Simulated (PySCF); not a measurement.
Cl2In, charge +1, singlet, geometry from GFN2-xTB (such geometries of metal compounds can be far from the true shape) (core potentials on In); PySCF with HF/def2-SVP, IEF-PCM(toluene).

PySCF was given this input:
```python
from pyscf import gto, scf, solvent

mol = gto.Mole()
mol.atom = '''
    In    0.000000    0.000000    0.000000
    Cl    0.000000    0.000000    2.299692
    Cl   -0.000000   -0.000000   -2.299692
'''
mol.basis = 'def2-svp'
mol.ecp = {'In': 'def2-svp'}
mol.charge = 1
mol.spin = 0
mol.verbose = 4
mol.build()

mf = scf.RHF(mol)
mf = mf.PCM()
mf.with_solvent.method = 'IEF-PCM'
mf.with_solvent.eps = 2.3741
mf.kernel()
mf.analyze()
```

What the program printed (banner, timings and long lists left out):

```
PySCF version 2.14.0

[INPUT] verbose = 4
[INPUT] num. atoms = 3
[INPUT] num. electrons = 54
[INPUT] charge = 1
[INPUT] spin (= nelec alpha-beta = 2S) = 0
[INPUT] symmetry False subgroup None
[INPUT] Mole.unit = angstrom
[INPUT] Symbol           X                Y                Z      unit          X                Y                Z       unit  Magmom
[INPUT]  1 In     0.000000000000   0.000000000000   0.000000000000 AA    0.000000000000   0.000000000000   0.000000000000 Bohr   0.0
[INPUT]  2 Cl     0.000000000000   0.000000000000   2.299692000000 AA    0.000000000000   0.000000000000   4.345788050853 Bohr   0.0
[INPUT]  3 Cl     0.000000000000   0.000000000000  -2.299692000000 AA    0.000000000000   0.000000000000  -4.345788050853 Bohr   0.0

nuclear repulsion = 197.547600102457
number of shells = 26
number of NR pGTOs = 133
number of NR cGTOs = 62
basis = def2-svp
ecp = {'In': 'def2-svp'}

******** <class 'pyscf.solvent._attach_solvent.PCMRHF'> ********
method = PCMRHF
initial guess = minao
damping factor = 0
level_shift factor = 0
DIIS = <class 'pyscf.scf.diis.CDIIS'>
diis_start_cycle = 1
diis_space = 8
diis_damp = 0
SCF conv_tol = 1e-09
SCF conv_tol_grad = None
SCF max_cycles = 50
direct_scf = True
direct_scf_tol = 1e-13
******** <class 'pyscf.solvent.pcm.PCM'> (In testing) ********

WARN: PCM is an experimental feature. It is still in testing.
Features and APIs may be changed in the future.

lebedev_order = 29 (302 grids per sphere)
eps = 2.3741
frozen = False
Set gradient conv threshold to 3.16228e-05
Initial guess from minao.
PCM E_diel = -0.115965853614227
Solvent Energy = -0.115965853614227
init E= -1086.62643275622
  HOMO = -0.612822343392869  LUMO = -0.451039677527305  gap/eV = 4.40233
PCM E_diel = -0.0552926988127341
Solvent Energy = -0.0552926988127341
cycle= 1 E= -1107.53889266036  delta_E= -20.9  |g|=  1.1  |ddm|= 11.8
  HOMO = -0.579971223039324  LUMO = -0.0923965889627113  gap/eV = 13.26758
PCM E_diel = -0.0774381331380136
Solvent Energy = -0.0774381331380136
cycle= 2 E= -1107.76634738862  delta_E= -0.227  |g|= 0.411  |ddm|=  2.1
  HOMO = -0.560492255540388  LUMO = -0.123877460483669  gap/eV = 11.88089
PCM E_diel = -0.0698409594794516
Solvent Energy = -0.0698409594794516
cycle= 3 E= -1107.79525129294  delta_E= -0.0289  |g|= 0.0412  |ddm|= 0.45
  HOMO = -0.570954126478078  LUMO = -0.121700941468537  gap/eV = 12.22480
PCM E_diel = -0.0714031588098868
Solvent Energy = -0.0714031588098868
cycle= 4 E= -1107.79622489848  delta_E= -0.000974  |g|= 0.0152  |ddm|= 0.0953
  HOMO = -0.567570059890958  LUMO = -0.120432563836599  gap/eV = 12.16723
PCM E_diel = -0.0713824383424429
Solvent Energy = -0.0713824383424429
cycle= 5 E= -1107.79635080033  delta_E= -0.000126  |g|= 0.00433  |ddm|= 0.0272
  HOMO = -0.567546380398706  LUMO = -0.12037072992839  gap/eV = 12.16827
PCM E_diel = -0.07150804582036
Solvent Energy = -0.07150804582036
cycle= 6 E= -1107.79637273861  delta_E= -2.19e-05  |g|= 0.000882  |ddm|= 0.0161
  HOMO = -0.567407527871553  LUMO = -0.120405959573101  gap/eV = 12.16353
PCM E_diel = -0.071520260371594
Solvent Energy = -0.071520260371594
cycle= 7 E= -1107.7963736888  delta_E= -9.5e-07  |g|= 0.000207  |ddm|= 0.00318
  HOMO = -0.567425325093439  LUMO = -0.120466528082456  gap/eV = 12.16237
PCM E_diel = -0.0715201307243918
Solvent Energy = -0.0715201307243918
cycle= 8 E= -1107.79637373083  delta_E= -4.2e-08  |g|= 2.77e-05  |ddm|= 0.000725
  HOMO = -0.56742418955864  LUMO = -0.120467107432936  gap/eV = 12.16232
PCM E_diel = -0.0715204688065777
Solvent Energy = -0.0715204688065777
cycle= 9 E= -1107.79637373129  delta_E= -4.55e-10  |g|= 5.48e-06  |ddm|= 8.69e-05
  HOMO = -0.567423743986689  LUMO = -0.120466951681717  gap/eV = 12.16231
PCM E_diel = -0.0715204375172988
Solvent Energy = -0.0715204375172988
Extra cycle  E= -1107.79637373131  delta_E= -1.84e-11  |g|= 1.61e-06  |ddm|= 1.18e-05
converged SCF energy = -1107.79637373131
**** SCF Summaries ****
Total Energy =                       -1107.796373731307085
Nuclear Repulsion Energy =             197.547600102457238
One-electron Energy =                -1985.796117292315557
Two-electron Energy =                  680.523663896068570
Two-electron Coulomb Energy =          751.330847073965060
DFT Exchange-Correlation Energy =      -70.807183177896491
HOMO-LUMO gap [eV] =                    12.162313809671545
**** MO energy ****
MO #1   energy= -104.913328615755  occ= 2
MO #2   energy= -104.913254841154  occ= 2
MO #3   energy= -10.6737099826733  occ= 2
MO #4   energy= -10.6736938146473  occ= 2
MO #5   energy= -8.1481901450199   occ= 2
MO #6   energy= -8.14818600839939  occ= 2
MO #7   energy= -8.14498306300537  occ= 2
MO #8   energy= -8.14498306300522  occ= 2
MO #9   energy= -8.14498147139427  occ= 2
MO #10  energy= -8.14498147139418  occ= 2
MO #11  energy= -5.60519254249169  occ= 2
MO #12  energy= -3.86317556752437  occ= 2
MO #13  energy= -3.86317556752433  occ= 2
MO #14  energy= -3.85820505474824  occ= 2
MO #15  energy= -1.27966067303935  occ= 2
MO #16  energy= -1.24782817245704  occ= 2
MO #17  energy= -1.24782733694206  occ= 2
MO #18  energy= -1.24340708380834  occ= 2
MO #19  energy= -1.24340708380826  occ= 2
MO #20  energy= -1.17823604049221  occ= 2
MO #21  energy= -1.147270719555    occ= 2
MO #22  energy= -0.663793856625903 occ= 2
MO #23  energy= -0.604805442351913 occ= 2
MO #24  energy= -0.578917705898219 occ= 2
MO #25  energy= -0.578917705898135 occ= 2
MO #26  energy= -0.567423743986775 occ= 2
MO #27  energy= -0.567423743986689 occ= 2
MO #28  energy= -0.120466951681717 occ= 0
MO #29  energy= -0.0525268163136129 occ= 0
MO #30  energy= -0.0525268163135746 occ= 0
MO #31  energy= 0.080544284944398  occ= 0
MO #32  energy= 0.145154739733061  occ= 0
MO #33  energy= 0.174472985483946  occ= 0
MO #34  energy= 0.174472985483986  occ= 0
MO #35  energy= 0.271313841444413  occ= 0

WARN: System has nonzero charge 1; the dipole moment is origin-dependent.
Location of origin: [0. 0. 0.]

Dipole moment(X, Y, Z, Debye):  0.00000,  0.00000, -0.00000
```
